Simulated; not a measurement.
Results of a calculation; reference values are marked as such.
Fr14+, configuration [Kr] 4d10 4f14 5s1 5p6 5d6 (not the ground configuration). Code: a radial shooting solver on a logarithmic mesh with Libxc functionals. Model: scalar-relativistic Kohn-Sham, LDA (Slater exchange, Perdew-Wang correlation), spin-polarised, spherical densities, finite nucleus; open shells are filled with parallel spins first (spin-orbit coupling, left out, can overturn this in heavy ions); Fermi nuclear charge, rms radius 5.6951 fm.

Unscreened Slater integrals over Kohn-Sham orbitals (hartree). They are taken over the spin-up orbitals.

| integral | value |
|---|---|
| F0(5d,5d) | 0.97657 |
| F2(5d,5d) | 0.52346 |
| F4(5d,5d) | 0.35973 |
| F0(5d,5p) | 1.0355 |
| F2(5d,5p) | 0.54786 |
| G1(5d,5p) | 0.68379 |
| G3(5d,5p) | 0.43420 |
| F0(5d,5s) | 1.0751 |
| G2(5d,5s) | 0.48825 |
| F0(5d,4f) | 1.2246 |
| F2(5d,4f) | 0.34725 |
| F4(5d,4f) | 0.17239 |
| G1(5d,4f) | 0.10407 |
| G3(5d,4f) | 0.10827 |
| G5(5d,4f) | 0.090109 |
| F0(5p,5p) | 1.1110 |
| F2(5p,5p) | 0.60265 |
| F0(5p,5s) | 1.1639 |
| G1(5p,5s) | 0.78072 |
| F0(5p,4f) | 1.3607 |
| F2(5p,4f) | 0.43553 |
| G2(5p,4f) | 0.14271 |
| G4(5p,4f) | 0.12921 |
| F0(5s,5s) | 1.2292 |
| F0(5s,4f) | 1.4773 |
| G3(5s,4f) | 0.18003 |
| F0(4f,4f) | 2.3098 |
| F2(4f,4f) | 1.1809 |
| F4(4f,4f) | 0.75992 |
| F6(4f,4f) | 0.55250 |

Derived for the open shells (J is the average intra-shell exchange parameter used in DFT+U). 5d: Racah B = F2/49 - 5 F4/441 = 0.006604 hartree, C = 35 F4/441 = 0.02855 hartree, C/B = 4.32, F4/F2 = 0.687, J = (F2 + F4)/14 = 0.06308 hartree.

Run time: the run behind this needed 0.37 s of wall time on one thread (processor not recorded).
